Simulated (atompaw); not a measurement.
**Cutoff test, Eu (Z = 63), PAW (atompaw)**

- Element: Eu
- Generator: atompaw 4.2.0.5
- Type: PAW
- Functional: PBE
- Relativity: scalar-relativistic
- Frozen core: [Kr] 4d10
- Valence charge: 17
- Reference configuration: 4f7 5s2 5p6 5d0 6s2 6p0
- Partial waves: 5s (bound): rc 1.75 bohr; 6s (bound): rc 2.10 bohr; 5p (bound): rc 2.10 bohr; 6p (bound, empty): rc 3.00 bohr; 5d (bound, empty): rc 3.00 bohr; 5d channel at 1.1 Ry: rc 3.00 bohr; 4f (bound): rc 1.25 bohr; 4f channel at 0.3 Ry: rc 1.25 bohr
- Local potential: troulliermartins scheme with l = 4 at -0.5 Ry, radius 2.55 bohr
- Core correction: smooth core density matched at 1.95 bohr
- Augmentation charge: sinc compensation charge, radius 2.80 bohr; PAW radius 3.00 bohr; waves and projectors: custom rrkj gramschmidtortho

The pseudo-atom Hamiltonian at the reference potential is diagonalised in spherical Bessel functions j_l(qr) that vanish at 20 bohr, with q² up to the cutoff. All-electron valence levels (Ry): 5s -3.2829, 6s -0.2663, 5p -1.7474, 6p -0.0879, 5d -0.1145, 4f -0.1998.

**Question.** How do the lowest levels (Ry) of each channel move with the cutoff, and are there ghosts?

**Answer.**

```tsv
cutoff (Ry)	s #1	s #2	s #3	p #1	p #2	p #3	d #1	f #1	f #2	Σ f·Δε (mRy)
8	-3.2562	-0.2574	0.0029	-1.6949	-0.0624	0.0580	-0.1117	0.0921	0.2017	2429.2
12	-3.2783	-0.2636	0.0018	-1.7287	-0.0820	0.0490	-0.1144	0.0921	0.2016	2169.8
21	-3.2828	-0.2662	0.0013	-1.7471	-0.0877	0.0470	-0.1145	0.0920	0.2013	2045.0
30	-3.2828	-0.2663	0.0012	-1.7473	-0.0878	0.0469	-0.1145	0.0920	0.2012	2043.6
45	-3.2829	-0.2663	0.0012	-1.7474	-0.0879	0.0469	-0.1145	0.0919	0.2000	2042.4
55	-3.2829	-0.2663	0.0012	-1.7474	-0.0879	0.0469	-0.1145	0.0630	0.0937	1839.8
70	-3.2829	-0.2663	0.0012	-1.7474	-0.0879	0.0469	-0.1145	-0.1680	0.0922	222.5
100	-3.2829	-0.2663	0.0012	-1.7474	-0.0879	0.0469	-0.1145	-0.1980	0.0922	12.5
120	-3.2829	-0.2663	0.0012	-1.7474	-0.0879	0.0469	-0.1145	-0.1990	0.0922	5.9
180	-3.2829	-0.2663	0.0012	-1.7474	-0.0879	0.0469	-0.1145	-0.1997	0.0922	1.0
230	-3.2829	-0.2663	0.0012	-1.7474	-0.0879	0.0469	-0.1145	-0.1998	0.0922	0.3
400	-3.2829	-0.2663	0.0012	-1.7474	-0.0879	0.0469	-0.1145	-0.1998	0.0922	0.0
```

Result: no extra level below or beside the all-electron valence levels (s, p, d, f tested); 10 mRy is reached at 120 Ry and 1 mRy at 180 Ry.

The atompaw run behind this needed 58 s (wall time) on one thread (processor not recorded).
